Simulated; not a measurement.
In(H)2(iPr) (C3H9In), SMILES C[CH]([InH2])C.

The structure is a stationary point at B3LYP-D3(BJ)/def2-SVP. The structure was generated by enumeration; whether it is a known compound was not checked. The def2 effective core potentials stand for the cores of In; spin–orbit coupling is left out.

Two levels are set side by side: PBE/def2-SVPD and PBE0/def2-SVPD. Energy differences of separate SCF runs at the same geometry; the states with an electron removed or added have multiplicity 2 and 2. Differences are taken from unrounded values.

```csv
quantity,PBE0,PBE,PBE minus PBE0
vertical ionisation energy (eV),8.63,8.49,-0.14
vertical singlet–triplet gap (eV),3.62,3.46,-0.16
```
